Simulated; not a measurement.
Question: The francium ion Fr0.5+, 86.5 electrons, occupied as [Hg] 7s(up 0.5, down 0.5) 6p(up 2.75, down 2.75) (fractional occupations, a model configuration). Calculated with a radial shooting solver on a logarithmic mesh with Libxc functionals: scalar-relativistic Kohn-Sham, BLYP, spin-polarised, spherical densities, finite nucleus; Fermi nuclear charge, rms radius 5.6951 fm. Some entries of the table are withheld. Estimate them.

orbital  occ.  eigenvalue (hartree)  r(max) (bohr)
1s          2                   (1)            (2)
2s          2             -681.3957        0.05253
2p          6             -576.3260        0.04426
3s          2             -168.2035         0.1483
3p          6             -138.5761         0.1497
3d         10             -110.5671         0.1221
4s          2             -40.80493         0.3316
4p          6             -31.10305         0.3519
4d         10             -20.56975         0.3561
4f         14              -9.13478         0.3141
5s          2                   (3)         0.7038
5p          6              -5.43538         0.7823
5d         10              -2.27703         0.9071
6s          2              -1.19705          1.574
6p        5.5              -0.58870          1.920
7s          1              -0.16968          4.197

Answer: 
(1) 1s eigenvalue (hartree): -3723.521
(2) 1s r(max) (bohr): 0.008955
(3) 5s eigenvalue (hartree): -8.30349

The calculation behind this took 0.42 s of wall time on one thread (processor not recorded).
